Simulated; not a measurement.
Saddle point of C₃H₁₁In, singlet (C₃H₉In ([CH3][In]([CH3])[CH3]) + H₂ → C₂H₇In ([CH3][InH][CH3]) + CH₄; bonds formed: In1–H6, C2–H5; bonds broken: In1–C2, H5–H6), PBE0-D4/def2-TZVP structure:

```tsv
atom	x (Å)	y (Å)	z (Å)
In1	-0.4217	0.1287	-0.3217
C2	1.5174	-0.1998	1.1236
C3	0.2642	-0.3927	-2.2755
C4	-2.1056	0.0443	0.9885
H5	0.9568	1.0854	0.5522
H6	0.4565	1.8739	0.0872
H7	2.5191	-0.0491	0.7149
H8	1.3405	-1.2807	1.1468
H9	1.4854	0.1499	2.1581
H10	0.3794	-1.4742	-2.3558
H11	-0.4373	-0.0575	-3.0391
H12	1.2307	0.0806	-2.4468
H13	-2.9654	0.5503	0.5495
H14	-1.8447	0.5339	1.9267
H15	-2.3755	-0.9928	1.1914
```

Energies are electronic, without zero-point energy. Barriers and step energies count from the start structure reached by relaxing down the imaginary mode; all methods use the PBE0-D4 structures, on which another method's saddle can fall below an end. Computed with an electronic-structure code (basis: def2-TZVPP, with def2-QZVPP for the basis limit); correlated methods freeze the cores. Filled d shells of the heavier atoms are correlated. Core potentials replace the inner electrons of the atoms past krypton. The def2 sets are not built for correlating such inner shells, so the correlated values are less sure here. B3LYP uses VWN-RPA correlation. Extrapolation: Hartree–Fock as exp(−7.88 √X), correlation as X^−2.97.

```csv
method,barrier (eV),step energy (eV)
SPW92,?,-0.562
PBE-D4,?,-0.512
BLYP-D4,1.391,-0.523
r2SCAN-D4,1.292,-0.552
B97M-V,1.272,-0.720
PBE0-D4,1.345,-0.558
B3LYP-D4,1.464,-0.566
r2SCAN0-D4,1.392,-0.579
BHLYP-D4,?,-0.625
CAM-B3LYP-D4,1.500,-0.601
wB97X-V,1.546,-0.568
wB97M-V,1.521,-0.552
B2PLYP,1.526,-0.532
PBE-QIDH,1.471,-0.534
RPA on PBE,1.545,-0.509
HF,2.001,-0.735
MP2,1.543,-0.436
CCSD,1.617,-0.554
CCSD(T),1.546,-0.514
```

Problem. Fill in the withheld barriers. (An estimate is asked for; the value comes from the calculation.)

Solution. Computed: BHLYP-D4 1.608; PBE-D4 1.230; SPW92 0.899 eV. Each is the energy of the saddle less that of the start structure, by the same method.

For comparison, the barrier by CCSD(T) at an estimated basis limit (MP2 extrapolated from triple and quadruple zeta, plus CCSD(T) − MP2 in triple zeta) is 1.502 eV.

T1 diagnostic: at most 0.013.

Labels in which every atom is bracketed show which atoms are joined, not bond orders.

For scale, one of the runs: CCSD(T)/def2-TZVPP, 297 basis functions, launched by `dft run in.yaml --threads 8 --pin off --events-out ev --progress --plain --max-ram 19148MiB`. Time: 3.9 min of wall clock on 8 CPU threads of an Arm Neoverse V2; the host was shared. Peak host memory: 11 GiB.
